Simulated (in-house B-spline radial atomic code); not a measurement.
A calculation on Sg: its settings, and results tabulated from the run. Level of theory: Dirac-Hartree-Fock, average of configuration, Fermi nucleus of rms radius 5.96664 fm; calculated with a radial B-spline atomic code at the basis-set limit.

Command:
```bash
python run_scf.py task.json out
```
Settings (nuclear radius in fm, mass in u):
```
Z                106
configuration    [Rn] 5f14 6d4 7s2
hamiltonian      dirac
method           hf
spin_polarised   False
nucleus          fermi
rms_radius       5.96664
atomic_mass      269.12849
speed_of_light   137.035999084
```

Output (hartree, bohr):
```
 radial grid: 76 intervals, B-splines of order 8, outer radius 50 bohr

 iter        energy (Eh)    residual
    1      -40718.209676    3.23e+00
    2      -40722.253003    3.23e-01
    3      -40723.675843    9.11e-02
    4      -40723.704748    3.90e-02
    5      -40723.707668    7.67e-03
    6      -40723.707946    1.29e-03
    7      -40723.707962    3.58e-04
    8      -40723.707965    4.33e-05
    9      -40723.707966    2.15e-05
   10      -40723.707966    3.11e-06
   11      -40723.707966    7.45e-07

 total energy                    -40723.70797
 kinetic                           54875.6880
 electron-nucleus                -109799.7259
 electron-electron                 14200.3299

 first-order corrections (not in the total)
   Gaunt                            71.4307
   retardation                      -7.3512
   frequency dependence             -1.9850
   self-energy                      65.0879
   Uehling                         -20.7918
   Wichmann-Kroll                    1.2679
   recoil                            0.0428

 orbital      occ     eigenvalue          <r>       <r^2>       <1/r>       r_max    small
 1s1/2      2.000     -6103.8788    0.0108774 0.000170397     162.551    0.006084  1.79e-01
 2s1/2      2.000     -1215.8968    0.0446895   0.0024448     42.6798     0.03843  4.35e-02
 2p1/2      2.000     -1178.4450    0.0352884  0.00161815     42.8606     0.02602  4.39e-02
 2p3/2      4.000      -885.2938    0.0475917  0.00276674     26.9011     0.03694  3.45e-02
 3s1/2      2.000      -324.1330     0.117512   0.0159901     15.1739      0.1097  1.52e-02
 3p1/2      2.000      -306.7242     0.109353   0.0141228     15.1236      0.1005  1.52e-02
 3p3/2      4.000      -236.1949      0.13122   0.0200793     10.8918      0.1217  1.25e-02
 3d3/2      4.000      -209.5565     0.112356   0.0148334     10.7721     0.09262  1.23e-02
 3d5/2      6.000      -196.7775     0.118491   0.0163702     10.0664     0.09799  1.17e-02
 4s1/2      2.000       -91.3590     0.252737   0.0723031     6.47383      0.2431  5.80e-03
 4p1/2      2.000       -83.0726     0.249045   0.0708085      6.3748       0.238  5.71e-03
 4p3/2      4.000       -63.2320     0.288818   0.0948572     4.96546      0.2768  4.71e-03
 4d3/2      4.000       -50.3479     0.281351   0.0912094     4.78773      0.2633  4.47e-03
 4d5/2      6.000       -46.9481       0.2925   0.0983496     4.53731      0.2738  4.23e-03
 5s1/2      2.000       -22.8863      0.51017    0.291134     2.93253      0.4905  2.05e-03
 5p1/2      2.000       -19.2671     0.522608    0.306913     2.82164       0.498  1.94e-03
 5p3/2      4.000       -13.9165     0.603139    0.408378     2.28969      0.5724  1.56e-03
 4f5/2      6.000       -30.0072     0.273122   0.0862668     4.30314      0.2262  3.86e-03
 4f7/2      8.000       -29.0431      0.27836   0.0894511     4.20979      0.2307  3.77e-03
 5d3/2      4.000        -8.5795      0.65015    0.479791     2.07275      0.5989  1.32e-03
 5d5/2      6.000        -7.7791     0.676741    0.519578     1.97084      0.6219  1.23e-03
 6s1/2      2.000        -3.8773      1.09565     1.34288     1.25354       1.009  5.42e-04
 6p1/2      2.000        -2.6123      1.19092     1.59649     1.14165       1.074  4.61e-04
 6p3/2      4.000        -1.6033      1.45132     2.37912    0.896578       1.279  3.07e-04
 5f5/2      6.000        -1.5848     0.846134    0.845453       1.543       0.697  7.97e-04
 5f7/2      8.000        -1.4400     0.869279    0.894281     1.49995      0.7115  7.60e-04
 6d3/2      1.600        -0.2972      2.20428     5.79899    0.592986       1.675  1.33e-04
 6d5/2      2.400        -0.2570      2.38477     6.81285    0.545331       1.791  1.11e-04
 7s1/2      2.000        -0.3189      3.12901     11.1717    0.406589       2.611  6.18e-05

 Slater integrals (Eh)
   F0(6d3/2,6d3/2)               0.413371
   F2(6d3/2,6d3/2)               0.211554
   F0(6d3/2,6d5/2)               0.396998
   F2(6d3/2,6d5/2)               0.202097
   G2(6d3/2,6d5/2)               0.201280
   G4(6d3/2,6d5/2)               0.131616
   F0(6d3/2,7s1/2)               0.328870
   G2(6d3/2,7s1/2)               0.115035
   F0(6d5/2,6d5/2)               0.382506
   F2(6d5/2,6d5/2)               0.195105
   F4(6d5/2,6d5/2)               0.127340
   F0(6d5/2,7s1/2)               0.321407
   G2(6d5/2,7s1/2)               0.125602
   F0(7s1/2,7s1/2)               0.288760
```


For the Dirac Hamiltonian the kinetic term is c α·p + (β - 1)c².

A run of the calculation behind this needed 2.9 s (wall time) on one thread (processor not recorded).
